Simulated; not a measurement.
The program was given this input:
Input:
```yaml
crystal:
  periodic: [false, false, false]
  atoms:
    - {symbol: S, position_ang: [0.91067831, -0.45184823, -0.02081956]}
    - {symbol: S, position_ang: [-0.80573747, 0.48637639, 0.01910795]}
    - {symbol: H, position_ang: [-1.67905351, -0.55245053, 0.02738580]}
basis:
  gaussian:
    orbitals: pcseg-1.json
hamiltonian:
  xc: lc_wpbe
magnetization: {spin_polarized: true, initial_magnetization: 1}
```
The basis file holds pcseg-1 in the JSON format of the Basis Set Exchange.

### Question
Estimate the number of basis functions that LC-WPBE/pcseg-1 run with an electronic-structure code returns for this input.

### Answer
41

### Question
Predict the total energy from LC-WPBE/pcseg-1.

### Answer
-796.6936 Eh

### Question
Estimate the <S^2> that LC-WPBE/pcseg-1 returns for this input.

### Answer
0.755
